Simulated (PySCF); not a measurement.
CH7NOSi, SMILES C[Si@H](N)O. Heavy atoms are numbered as in [CH3:1][Si@H:2]([NH2:3])[OH:4]. Hydrogens are named by the atom that carries them.

Geometry: B3LYP-D3(BJ)/def2-SVP. The structure was generated by enumeration; whether it is a known compound was not checked. The values are those of a single conformer.

These are r2SCAN/def2-TZVP in PySCF values and carry that method's errors.

ESP charges are fitted to the potential on shells at 1.4 to 2.0 van der Waals radii. Atomic charges (e), one atom of each kind:

```
atom       meta-Löwdin  ESP fit  Mulliken    IAO  Löwdin
---------  -----------  -------  --------  -----  ------
C1 (CH3)         -0.64    -0.87     -0.50  -0.78   -0.46
Si2 (SiH)         1.10     1.03      0.62   1.28    0.04
N3 (NH2)         -0.76    -1.15     -0.66  -0.89   -0.27
O4 (OH)          -0.76    -0.72     -0.55  -0.81   -0.14
H on C1           0.13     0.22      0.12   0.15    0.13
H on Si2         -0.15    -0.18     -0.08  -0.19   -0.05
H on N3           0.24     0.41      0.24   0.27    0.16
H on O4           0.35     0.43      0.32   0.36    0.17
```

Computed Mayer and Wiberg (Löwdin basis) orders of the bonds:
| bond | Mayer | Wiberg |
|---|---|---|
| C1–Si2 | 0.97 | 1.20 |
| Si2–N3 | 1.13 | 1.51 |
| Si2–O4 | 1.17 | 1.64 |
